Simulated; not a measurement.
CH₅NOSeSi (`N[SiH2]C(=O)[SeH]`), relaxed with RKS PBE-D4/def2-SVP from a rough embedded geometry. The force threshold is 0.03 eV/Å; the program also tests the step.

Total charge 0; spin multiplicity 1.

Start:

```xyz
10

N    -1.060   -0.813   -1.253
Si    0.334    0.146   -0.898
C     0.166    0.816    0.801
O    -0.693    1.578    1.149
Se    1.515    0.421    2.135
H    -1.928   -0.283   -1.124
H    -1.110   -1.595   -0.495
H     0.433    1.254   -1.830
H     1.594   -0.689   -1.020
H     0.749   -0.835    2.537
```

```json
{"step": "1", "energy (eV)": "-77849.3265", "largest force (eV/Å)": "2.186", "largest move (Å)": "0.000"}
{"step": "2", "energy (eV)": "-77849.6875", "largest force (eV/Å)": "1.743", "largest move (Å)": "0.117"}
{"step": "3", "energy (eV)": "-77849.7502", "largest force (eV/Å)": "2.234", "largest move (Å)": "0.162"}
{"step": "4", "energy (eV)": "-77849.8925", "largest force (eV/Å)": "0.459", "largest move (Å)": "0.200"}
{"step": "5", "energy (eV)": "-77849.9660", "largest force (eV/Å)": "0.688", "largest move (Å)": "0.196"}
{"step": "6", "energy (eV)": "-77850.0346", "largest force (eV/Å)": "0.851", "largest move (Å)": "0.195"}
{"step": "7", "energy (eV)": "-77850.1172", "largest force (eV/Å)": "0.543", "largest move (Å)": "0.200"}
{"step": "8", "energy (eV)": "-77850.1668", "largest force (eV/Å)": "0.407", "largest move (Å)": "0.200"}
{"step": "9", "energy (eV)": "-77850.2057", "largest force (eV/Å)": "0.243", "largest move (Å)": "0.200"}
{"step": "10 (rejected)", "energy (eV)": "-77850.1953", "largest force (eV/Å)": "0.522", "largest move (Å)": "0.176"}
{"step": "11", "energy (eV)": "-77850.2155", "largest force (eV/Å)": "0.056", "largest move (Å)": "0.088"}
{"step": "13", "energy (eV)": "-77850.2183", "largest force (eV/Å)": "0.070", "largest move (Å)": "0.022"}
{"step": "15", "energy (eV)": "-77850.2195", "largest force (eV/Å)": "0.043", "largest move (Å)": "0.032"}
{"step": "17", "energy (eV)": "-77850.2213", "largest force (eV/Å)": "0.083", "largest move (Å)": "0.011"}
{"step": "19", "energy (eV)": "-77850.2234", "largest force (eV/Å)": "0.203", "largest move (Å)": "0.148"}
{"step": "21", "energy (eV)": "-77850.2262", "largest force (eV/Å)": "0.071", "largest move (Å)": "0.026"}
{"step": "23", "energy (eV)": "-77850.2283", "largest force (eV/Å)": "0.208", "largest move (Å)": "0.141"}
{"step": "25", "energy (eV)": "-77850.2302", "largest force (eV/Å)": "0.026", "largest move (Å)": "0.030"}
{"step": "27", "energy (eV)": "-77850.2311", "largest force (eV/Å)": "0.179", "largest move (Å)": "0.111"}
{"step": "29", "energy (eV)": "-77850.2318", "largest force (eV/Å)": "0.071", "largest move (Å)": "0.019"}
{"step": "31", "energy (eV)": "-77850.2324", "largest force (eV/Å)": "0.091", "largest move (Å)": "0.059"}
{"step": "33", "energy (eV)": "-77850.2328", "largest force (eV/Å)": "0.016", "largest move (Å)": "0.057"}
{"step": "34", "energy (eV)": "-77850.2329", "largest force (eV/Å)": "0.029", "largest move (Å)": "0.045"}
```

End:

```xyz
10

N    -1.214   -0.665   -1.412
Si    0.222   -0.197   -0.562
C    -0.096    0.723    1.128
O    -1.150    1.238    1.420
Se    1.474    0.859    2.375
H    -1.809    0.071   -1.803
H    -1.798   -1.402   -1.007
H     0.989    0.785   -1.404
H     1.044   -1.416   -0.252
H     2.337    0.004    1.517
```

Run time 39 s (4 threads of an Intel Xeon Platinum 8488C on a shared host); peak host memory 0.2 GiB.
